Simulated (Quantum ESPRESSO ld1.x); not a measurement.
Values are calculated unless marked as measured or tabulated.
Question: Fr3+, 84 electrons, occupied as [Hg] 6p4. Code: ld1.x of Quantum ESPRESSO 7.5. Model: non-relativistic Kohn-Sham, PBE, spin-unpolarised, spherical densities, point nucleus; relativity is left out, which matters for an element this heavy. Some entries of the table are withheld. Estimate them.

orbital  occ.  eigenvalue (eV)  r(max) (bohr)  <r> (bohr)
1s          2         -89426.2          0.012     0.01739
2s          2         -15320.2          0.063     0.07294
2p          6         -14790.4          0.049     0.06155
3s          2         -3782.91          0.170      0.1825
3p          6         -3527.29          0.160      0.1733
3d         10         -3049.98          0.125         (1)
4s          2         -922.621          0.373      0.3940
4p          6         -807.434            (2)      0.3948
4d         10         -593.642          0.358      0.3944
4f         14         -300.296          0.310      0.3896
5s          2         -204.172          0.785      0.8392
5p          6         -162.241            (3)      0.8843
5d         10         -90.9074          0.899       1.018
6s          2         -47.3633           1.75         (4)
6p          4         -36.2368           1.94       2.132

Answer: 
(1) 3d <r> (bohr): 0.1506
(2) 4p r(max) (bohr): 0.370
(3) 5p r(max) (bohr): 0.817
(4) 6s <r> (bohr): 1.903

Cost: the run behind this took 0.62 s (wall time) on one thread (processor not recorded).
